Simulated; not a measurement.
Reactions of C4H8Sn (`[SnH3][CH2]C1=CC1`).

Calculated with an electronic-structure code (gas phase, PBE0-D4/def2-TZVP geometries, no zero-point term in ΔE). CCSD(T)/CBS is the MP2 limit (def2-TZVPP, def2-QZVPP) plus CCSD(T) − MP2 in def2-TZVPP, frozen cores. This one scheme is used for every species. DFT in def2-TZVPP. Elements past krypton have def2 core potentials. For Sn outer-core shells are correlated without core-valence functions, which leaves a few kJ/mol of doubt a bond. Each species was taken in one conformer, which may not be the lowest.

| reaction | MP2/CBS(def2) (kJ/mol) | ωB97M-V (kJ/mol) | PBE-D4 (kJ/mol) | CCSD/CBS(def2) (kJ/mol) |
| --- | --- | --- | --- | --- |
| `[SnH3][CH2]C1=CC1` + `C#CN` → `C#C[NH][SnH3]` + `CC1=CC1` | -17 | -20 | -16 | -21 |
| `[SnH3][CH2]C1=CC1` + ethanol → `CC[O][SnH3]` + `CC1=CC1` | -26 | -30 | -25 | -31 |
| `[SnH3][CH2]C1=CC1` + CH₃SH → `CS[CH2][SnH3]` + `C1=CC1` | 30 | 30 | 36 | 30 |
| `[SnH3][CH2]C1=CC1` + `C#CCCl` → `C#C[CH](Cl)[SnH3]` + `CC1=CC1` | 3 | 2 | 2 | 4 |
| `[SnH3][CH2]C1=CC1` + NH₃ → `NC1=CC1` + `[CH3][SnH3]` | 26 | 12 | 9 | 21 |
| `[SnH3][CH2]C1=CC1` + `C[SiH2]F` → `C[SiH](F)[SnH3]` + `CC1=CC1` | -22 | -32 | -40 | -30 |
| `[SnH3][CH2]C1=CC1` + CH₃SH → `C[S][SnH3]` + `CC1=CC1` | -69 | -70 | -70 | -70 |

Problem. Give the CCSD(T)/CBS values in the same order. (Estimate.)

Solution. Computed: -19, -30, 29, 3, 23, -28, -69 kJ/mol.

Largest T1 diagnostic: 0.014, for `C#C[NH][SnH3]`.

Wall times of runs on species here (4 to 13 atoms): PBE-D4/def2-TZVPP single point (17 runs), 0.35 to 3.8 s each on 2 to 4 threads, plus one NVIDIA H100 GPU for one of the runs; PBE0-D4/def2-TZVP vibrational analysis (13 runs), 7.5 s to 2.9 min each on 2 to 4 threads. They ran on various AMD EPYC, Arm Neoverse and Intel Xeon processors (where recorded). Some hosts and some GPUs were shared with other jobs. The program was a development build.
